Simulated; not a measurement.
Neutral seaborgium, configuration [Rn] 5f14 6d4 7s2.

All-electron calculation, scalar-relativistic Kohn-Sham, r2SCAN, spin-polarised, spherical densities, finite nucleus; open shells are filled with parallel spins first (spin-orbit coupling, left out, can overturn this in heavy ions); meta-GGA in the generalised Kohn-Sham scheme; Fermi nuclear charge, rms radius 5.97 fm (estimated from 0.836 A^(1/3) + 0.57 fm); hard spherical wall at 10 bohr. Program: a radial shooting solver on a logarithmic mesh with Libxc functionals.

Energy parts (eV):
| part | energy |
|---|---|
| total | -1100960.11 |
| kinetic | 1394899.10 |
| electron-nucleus | -2878559.59 |
| Hartree | 399412.03 |
| exchange-correlation | -16711.66 |

Orbitals (lengths in bohr, moments of r in powers of bohr; r(max) is where P^2 peaks; r(90%) holds 90 % of the orbital's charge):
orbital,occ.,eigenvalue (eV),r(90%),r(max),<r^2>,<r>
1s up,1,-165869.9,0.0205,0.006074,0.0001702,0.01087
1s down,1,-165869.9,0.0205,0.006074,0.0001702,0.01087
2s up,1,-32920.17,0.0718,0.03812,0.002492,0.04557
2s down,1,-32920.06,0.0718,0.03812,0.002492,0.04557
2p up,3,-25655.63,0.0734,0.03432,0.002455,0.04465
2p down,3,-25655.53,0.0734,0.03432,0.002455,0.04465
3s up,1,-8696.271,0.174,0.1093,0.01607,0.1183
3s down,1,-8696.269,0.174,0.1093,0.01607,0.1183
3p up,3,-6735.464,0.189,0.1160,0.01853,0.1262
3p down,3,-6735.459,0.189,0.1160,0.01853,0.1262
3d up,5,-5397.547,0.179,0.09582,0.01570,0.1160
3d down,5,-5397.491,0.179,0.09582,0.01570,0.1160
4s up,1,-2408.163,0.361,0.2424,0.07220,0.2529
4s down,1,-2408.098,0.361,0.2424,0.07220,0.2529
4p up,3,-1770.588,0.402,0.2664,0.08851,0.2792
4p down,3,-1770.544,0.402,0.2664,0.08851,0.2792
4d up,5,-1258.316,0.425,0.2690,0.09558,0.2884
4d down,5,-1258.251,0.425,0.2690,0.09557,0.2884
4f up,7,-761.7016,0.421,0.2286,0.08824,0.2763
4f down,7,-761.6358,0.421,0.2286,0.08823,0.2763
5s up,1,-584.6446,0.714,0.4887,0.2880,0.5077
5s down,1,-584.4296,0.714,0.4887,0.2881,0.5077
5p up,3,-377.8557,0.822,0.5521,0.3777,0.5803
5p down,3,-377.6935,0.822,0.5522,0.3778,0.5804
5d up,5,-196.5554,0.957,0.6103,0.4970,0.6620
5d down,5,-196.4364,0.957,0.6104,0.4968,0.6620
5f up,7,-30.0605,1.34,0.7022,0.8921,0.8656
5f down,7,-29.6499,1.32,0.7017,0.8713,0.8575
6s up,1,-92.1329,1.55,1.002,1.325,1.089
6s down,1,-91.3340,1.53,0.9994,1.302,1.080
6p up,3,-41.9738,2.00,1.224,2.158,1.384
6p down,3,-39.9143,1.96,1.213,2.084,1.361
6d up,4,-4.6531,3.58,1.738,6.210,2.286
6d down,0,-1.7936,4.06,1.723,7.492,2.472
6f up,0,5.1595,8.22,6.678,42.72,6.369
6f down,0,7.6307,7.77,5.803,36.00,5.813
7s up,1,-7.8418,4.25,2.501,9.554,2.908
7s down,1,-5.6501,4.74,2.653,11.56,3.188
7p up,0,-0.9935,6.44,3.693,21.28,4.352
7p down,0,-0.1045,6.40,3.878,21.65,4.414
7d up,0,3.3993,8.12,6.480,40.78,6.149
7d down,0,5.4398,7.75,5.915,34.44,5.534

The highest occupied level is 6d up at -4.653 eV. The electron density at the nucleus is 2.34e+07 e/bohr^3 (large components only). Spin moment in Bohr magnetons: 4.

Timing: the calculation behind this took 0.45 s (wall time) on one thread (processor not recorded).
